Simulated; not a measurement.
Reactions of `N[Si](F)(F)Cl`.

Program: an electronic-structure code. Geometries: PBE0-D4/def2-TZVP. ΔE: electronic, gas phase. CCSD(T)/CBS adds triple-zeta CCSD(T) − MP2 to the extrapolated MP2 energy (def2 sets, frozen cores). Small cases extrapolate CCSD(T) itself. DFT in def2-TZVPP. B3LYP here is the variant with VWN-RPA as its local correlation; programs differ in this. No spin–orbit coupling; open shells (•) take unrestricted orbitals. Spin–orbit coupling would lower the free atoms: a little for Cl, F, Si. Each species was taken in one conformer, which may not be the lowest.

```
                                                                     reaction  ωB97X-V (kcal/mol)  B2PLYP (kcal/mol)  CCSD/CBS(def2) (kcal/mol)  B3LYP-D4 (kcal/mol)  CCSD(T)/CBS(def2) (kcal/mol)
                                 `N[Si](F)(F)Cl` + NH₃ → `N[Si](N)(F)F` + HCl                 5.0                4.8                        4.5                  4.8                           4.8
                               `N[Si](F)(F)Cl` + HCl → `F[Si](F)(Cl)Cl` + NH₃                -4.8               -4.6                       -4.4                 -4.5                          -4.9
                               `N[Si](F)(F)Cl` → Cl• + 2 F• + 2 H• + N• + Si•               664.9              654.3                      654.7                657.1                         667.6
    `N[Si](F)(F)Cl` + `[NH2][AlH][CH]=O` → `N[Si](N)(F)Cl` + `O=[CH][AlH][F]`                -3.8               -3.6                       -3.8                 -3.9                          -3.7
                             `N[Si](F)(F)Cl` + CH₃NH₂ → `CN[Si](N)(F)F` + HCl                 4.6                4.7                        4.1                  3.9                           4.2
`N[Si](F)(F)Cl` + `C[SiH2][SiH](F)Cl` → `N[Si](F)(Cl)Cl` + `C[SiH2][SiH](F)F`                 2.3                2.6                        2.8                  2.5                           2.7
                                 `N[Si](F)(F)Cl` + H–F → `N[Si](F)(F)F` + HCl               -13.2              -14.3                      -13.8                -13.3                         -12.9
                                   `N[Si](F)(F)Cl` → H• + `[NH][Si](F)(F)Cl`•               120.5              119.8                      122.0                119.2                         123.0
                                   `N[Si](F)(F)Cl` + H₂ → `F[SiH](F)Cl` + NH₃                12.2               11.5                       11.8                 12.5                          12.3
                   `N[Si](F)(F)Cl` + `N[SiH2]S` → `N[SiH2]S[Si](N)(F)F` + HCl                 5.2                6.5                        5.8                  4.5                           5.0
```

Largest T1 diagnostic: 0.015, for `O=[CH][AlH][F]`.

Extrapolated directly: `N[Si](F)(F)Cl` + HCl → `F[Si](F)(Cl)Cl` + NH₃; `N[Si](F)(F)Cl` → Cl• + 2 F• + 2 H• + N• + Si•; `N[Si](F)(F)Cl` + H–F → `N[Si](F)(F)F` + HCl.

Wall-clock times of runs on species here (2 to 13 atoms): PBE0-D4/def2-TZVPP single point (20 runs), 0.05 to 12 s each on 2 to 4 threads, plus one NVIDIA H100 GPU for one of the runs; wB97X-V/def2-TZVPP single point (20 runs), 0.15 to 51 s each on 2 to 4 threads, plus one NVIDIA H100 GPU for one of the runs; CCSD(T)/def2-TZVPP single point (20 runs), 0.1 s to 7.1 min each on 2 to 4 threads, plus one NVIDIA H100 GPU for 4 of the runs; PBE0-D4/def2-TZVP vibrational analysis (16 runs), 0.15 s to 6.4 min each on 2 to 4 threads, plus one NVIDIA H100 GPU for one of the runs. They ran on various AMD EPYC, Arm Neoverse and Intel Xeon processors (where recorded). Some hosts and some GPUs were shared, so the times are rough. The program was a development build.
